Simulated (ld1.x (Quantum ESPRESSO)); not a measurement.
## uranium (U), TM: configuration errors across variants

uranium (U), norm-conserving Troullier–Martins (Kleinman–Bylander form), made with ld1.x (Quantum ESPRESSO) 7.5 (PBE, scalar-relativistic). Core [Xe] 4f14, reference 5d10 5f4 6s2 6p6 6d0 7s2 7p0. Waves: 6s (bound): rc 1.70 bohr; 5d (bound): rc 1.25 bohr; 5f (bound): rc 1.20 bohr; 6p (bound): rc 2.20 bohr. Local part: the p channel. Core correction: none.

Occupied shells without a wave of their own: 7s. They enter only through the test configuration that unscreens the potential.

All-electron excitation energies from the reference (eV): (1) 5d10 5f3 6s2 6p6 6d1 7s2 7p0 0.103; (2) 5d10 5f3 6s2 6p6 6d1 7s1 7p0 6.809; (3) 5d10 5f3 6s2 6p6 6d1 7s0 7p0 18.857; (4) 5d9 5f3 6s2 6p6 6d1 7s2 7p0 106.109; (5) 5d10 5f2 6s2 6p6 6d0 7s0 7p0 69.675.

For the base: The 7s level has no wave, so the channel is fitted at the deeper level alone: the likely source of the large errors.

On the changes marked as counting shells twice: ld1.x takes every shell without a wave as core, so the model core holds the marked electrons as well and exchange and correlation see them twice. This cancels in the reference configuration, but the file is broken for other ones, and its errors say nothing about a proper core correction.

Tests that are not counted but printed errors over 1 eV. “base”: 5d10 5f3 6s2 6p6 6d1 7s0 7p1 (solver errors, printed error -4.6 eV); 5d10 5f3 6s2 6p6 6d1 7s1 7p1 (solver errors, printed error -3.4 eV). “all radii scaled by about 0.85 (s 1.44, p 1.86, d 1.06, f 1.02 bohr)”: 5d10 5f3 6s2 6p6 6d1 7s0 7p1 (solver errors, printed error -4.0 eV); 5d10 5f3 6s2 6p6 6d1 7s1 7p1 (solver errors, printed error -25.5 eV). “core correction a·sin(br)/r model core inside 0.66 bohr (7s counted twice)”: 5d10 5f3 6s2 6p6 6d1 7s0 7p1 (solver errors, printed error -4.9 eV); 5d10 5f3 6s2 6p6 6d1 7s1 7p1 (solver errors, printed error -3.4 eV).

5 further variants failed, have other tests or another functional or relativity, and are left out.

Errors AE − PS in meV (a dash: test not solved or not reliable):

| change | (1) | (2) | (3) | (4) | (5) | bound ghosts |
| --- | --- | --- | --- | --- | --- | --- |
| base | -979 | -1664 | -2581 | -1781 | -1687 | none |
| all radii scaled by about 0.85 (s 1.44, p 1.86, d 1.06, f 1.02 bohr) | -1047 | -1462 | -1949 | -2259 | -529 | none |
| core correction a·sin(br)/r model core inside 0.66 bohr (7s counted twice) | -991 | -1721 | -2893 | -1866 | -2453 | none |

Give the same row for: wave 5d (bound): rc 1.25 bohr becomes 5d (bound): rc 1.00 bohr.

-981, -1667, -2584, -1770, -1688; bound ghosts: none. Not counted: 5d10 5f3 6s2 6p6 6d1 7s0 7p1 (solver errors, printed error -4.6 eV); 5d10 5f3 6s2 6p6 6d1 7s1 7p1 (solver errors, printed error -3.4 eV).

Timing: 4 timed runs behind this needed 2.2 to 2.5 s of wall time each, on one thread (processor not recorded).
